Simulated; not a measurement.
Harmonic frequencies (cm⁻¹) at PBE0-D4/def2-TZVP from the program: 32, 46, 87, 126, 166, 332, 357, 416, 495, 560, 590, 626, 662, 767, 808, 849, 867, 888, 893, 934, 935, 948, 958, 1192, 2126, 2155, 2160, 2176, 2201, 2206, 2216, 2222, 3617.

Each molecule was computed in one conformer, which needn't be the lowest.

Q: Which molecule is it?
A. `[SiH3][N]([SiH3])[GeH3]`
B. `C=CCN[SiH3]`
C. `[SiH3][SiH2][NH][GeH3]`
D. `BN([SiH3])CC`

A: C.

Wall times of runs on species here: PBE0-D4/def2-TZVP vibrational analysis (4 runs), 79 s to 7.2 min each. They ran on 4 threads of various AMD EPYC and Arm Neoverse processors (where recorded). Some shared hosts; development build.
